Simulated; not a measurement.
Er3+, 65 electrons, occupied as [Kr] 4d10 4f11.5 5s2 5p5.5 (fractional occupations, a model configuration). All-electron calculation, scalar-relativistic Kohn-Sham, exchange-only B88, spin-unpolarised, spherical densities, point nucleus. Program: a radial shooting solver on a logarithmic mesh with Libxc functionals.

Normalised radial functions P(r) = r R(r), r in bohr:

| r | 4s | 5s |
|---|---|---|
| 0.001118 | 0.1347 | 0.0547 |
| 0.001479 | 0.1670 | 0.0678 |
| 0.001957 | 0.2052 | 0.0832 |
| 0.002569 | 0.2475 | 0.1004 |
| 0.003399 | 0.2952 | 0.1197 |
| 0.004498 | 0.3436 | 0.1394 |
| 0.005904 | 0.3854 | 0.1563 |
| 0.007812 | 0.4131 | 0.1675 |
| 0.01034 | 0.4098 | 0.1661 |
| 0.01368 | 0.3560 | 0.1441 |
| 0.01795 | 0.2359 | 0.0951 |
| 0.02375 | 0.0316 | 0.0120 |
| 0.03143 | -0.2392 | -0.0980 |
| 0.04158 | -0.5115 | -0.2080 |
| 0.05458 | -0.6584 | -0.2660 |
| 0.07221 | -0.5381 | -0.2136 |
| 0.09555 | -0.0691 | -0.0191 |
| 0.1264 | 0.5852 | 0.2457 |
| 0.1659 | 0.9705 | 0.3858 |
| 0.2196 | 0.6469 | 0.2167 |
| 0.2905 | -0.3818 | -0.2266 |
| 0.3813 | -1.3792 | -0.5543 |
| 0.5045 | -1.6448 | -0.3800 |
| 0.6675 | -1.1372 | 0.2695 |
| 0.8832 | -0.4879 | 0.8918 |
| 1.159 | -0.1319 | 1.0587 |
| 1.534 | -0.0191 | 0.7879 |
| 2.03 | -0.0013 | 0.3871 |
| 2.685 | 0.0000 | 0.1212 |
| 3.525 | 0.0000 | 0.0233 |
| 4.664 | 0.0000 | 0.0022 |

4s: eigenvalue -455.47 eV, 3 radial nodes at r = 0.0246, 0.0985, 0.265 bohr, <r> = 0.508 bohr, 90 % of the charge inside 0.730 bohr. 5s: eigenvalue -79.926 eV, 4 radial nodes at r = 0.0246, 0.0976, 0.254, 0.602 bohr, <r> = 1.23 bohr, 90 % of the charge inside 1.78 bohr.

Timing: the calculation behind this needed 0.12 s (wall time) on one thread (processor not recorded).
